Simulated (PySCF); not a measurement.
Spin-rotation constants: `[O+]#[C-]->[Co-](<-[C-]#[O+])(<-[C-]#[O+])<-[N]#[O+]`, C₃CoNO₄

Geometry (Å), atoms numbered from 1 in this order:
```xyz
9

Co    0.0064    0.0031    0.1485
N    -0.0334    0.0168    1.7511
O    -0.1153    0.0508    2.9095
C     1.6283   -0.0298   -0.6573
O     2.6709   -0.0806   -1.1140
C    -0.8064    1.4662   -0.5491
O    -1.3238    2.4245   -0.8836
C    -0.7773   -1.4458   -0.6059
O    -1.2494   -2.4052   -0.9993
```

Theory: PySCF, GIAO BP86/def2-SVP (def2-TZVP on Co) magnetisability, rotational g tensor and spin-rotation constants, non-relativistic, gas phase. Geometry: GFN2-xTB.

(1) Give the nuclear spin-rotation constants along the inertial axes (H = +C I·J) beside the isotropic shieldings.

Results:

(1) Rotational constants 1.1598, 1.0934, 1.0382 GHz. A star marks the isotopologue with that one atom substituted, in its own axes.
```tsv
atom	isotope	Caa (kHz)	Cbb (kHz)	Ccc (kHz)	mean (kHz)	σ (ppm)
Co1	59Co	7.258	7.545	7.569	7.457	-2566.9
N2	14N	0.186	0.225	0.234	0.215	-125.0
O3	17O*	-0.367	-0.450	-0.452	-0.423	-81.7
C4	13C*	0.356	0.562	0.401	0.440	-4.7
O5	17O*	-0.286	-0.503	-0.389	-0.393	-48.4
```
For the geometry as given, no vibrational averaging.

Time and hardware: the PySCF run behind this (9 atoms in its input) needed 88 s of wall time on one thread of Intel Xeon Platinum 8259CL, with a peak memory of 1.1 GiB. The host was shared with other jobs.
